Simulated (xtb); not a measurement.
Br2Pb, singlet, geometry from GFN2-xTB (such geometries of metal compounds can be far from the true shape).

The xtb input:
```
$ xtb mol.xyz --gfn 1 --json

# file mol.xyz
3

Pb     0.00240630     0.00054633     0.75031546
Br     1.12249584    -1.65311511    -0.88134668
Br    -1.12813346     1.65183512    -0.87653525
```

Task: Predict the total energy from GFN1-xTB in xtb.

Result: -9.4804 Eh

Task: Estimate the partial charges in atom order that GFN1-xTB returns for this input.

Result: Pb1 0.50, Br2 -0.25, Br3 -0.25
